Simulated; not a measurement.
Correlation energies of C₆H₁₂BNSi₂ (`BN([SiH2][SiH3])c1ccccc1`) by basis set

Cartesian coordinates in Å:
```
B 1.649 1.317 1.768
N 0.994 0.924 0.591
Si 1.701 1.221 -1.004
Si 1.479 -0.703 -2.326
C -0.248 0.231 0.615
C -1.287 0.626 -0.221
C -2.488 -0.066 -0.219
C -2.667 -1.154 0.621
C -1.632 -1.549 1.456
C -0.426 -0.867 1.450
H 2.706 1.869 1.681
H 1.139 1.101 2.828
H 1.033 2.372 -1.676
H 3.124 1.578 -0.790
H 1.831 -1.907 -1.526
H 2.418 -0.602 -3.477
H 0.099 -0.856 -2.855
H -1.160 1.490 -0.864
H -3.291 0.255 -0.873
H -3.606 -1.694 0.623
H -1.758 -2.403 2.111
H 0.390 -1.185 2.086
```

Charge 0, multiplicity 1. The structure was optimised at the PBE0-D4/def2-TZVP level. It is one conformer, not always the lowest. Frozen core, restricted reference. CBS rows extrapolate triple and quadruple zeta; past MP2 they add the triple-zeta difference.

| basis | HF (Eh) | MP2 corr. | CCSD corr. | (T) | CCSD(T) total |
| --- | --- | --- | --- | --- | --- |
| def2-SVP | ? | -1.23240 | ? | -0.05335 | ? |
| def2-TZVPP | -891.37042 | ? | ? | -0.07802 | ? |
| def2-QZVPP | -891.40179 | -1.60386 | – | – | – |
| CBS(def2) | -891.40611 | -1.67655 | -1.74754 | as TZ | -893.23167 |

Fill in the withheld values. (Best estimate.)

The program gave: def2-SVP HF (Eh): -890.82411; def2-SVP CCSD corr.: -1.32342; def2-SVP CCSD(T) total: -892.20088; def2-TZVPP MP2 corr.: -1.50572; def2-TZVPP CCSD corr.: -1.57670; def2-TZVPP CCSD(T) total: -893.02514.

Wall-clock times of runs on this molecule (22 atoms): PBE0-D4/def2-SVP single point, 4.6 s on 4 threads; PBE0-D4/def2-QZVPP single point, 7 s on one NVIDIA H100 GPU, with 4 threads; MP2/def2-QZVPP single point, 21 s on one NVIDIA H100 GPU, with 4 threads; CCSD(T)/def2-TZVPP single point, 75 s on one NVIDIA H100 GPU, with 4 threads. The processor was AMD EPYC 7R13. The hosts and some GPUs were shared with other jobs. The program was a development build.
